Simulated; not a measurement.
A made-up structure of C₃H₃B, singlet:

```csv
atom,x (Å),y (Å),z (Å)
B1,0.9569,-0.5156,2.7556
C2,0.5697,-0.2485,1.3465
C3,0.4542,0.2663,-0.0829
C4,-0.7754,-0.0515,-0.9203
H5,1.3537,0.9242,-0.5795
H6,-1.6847,-0.7021,-0.4485
H7,-0.8745,0.3272,-2.0709
```

It is relaxed with PBE-D4/def2-SVP and then PBE0-D4/def2-TZVP. Atoms count as bonded within 1.22 times the sum of their covalent radii (H–H: 0.88 Å). The end point is not checked to be a true minimum.

Does its bonding change? (A judgement: the text doesn't fix the answer.)

Computed: No: no bond forms or breaks.

Where it ends: The first stage lowers the energy by 1.59 eV in 6 steps. It ends as C₃H₃B ([B][C][CH][CH2]):
```xyz
7
angstrom
B 0.7847 -0.3265 2.5104
C 0.6208 -0.4390 1.1209
C 0.4063 0.2364 -0.0744
C -0.7059 -0.0192 -0.8117
H 1.1938 0.8540 -0.5066
H -1.5116 -0.6123 -0.3950
H -0.7880 0.3066 -1.8436
```

Labels in which every atom is bracketed show which atoms are joined, not bond orders.

For scale, one of the runs: PBE0-D4/def2-TZVP relaxation, 142 basis functions, launched by `dft run in.yaml --threads 2 --pin off --events-out ev --progress --plain --max-ram 4352MiB`. Hardware: 2 CPU threads of an Arm Neoverse V1, shared host. Wall time about 27 s.
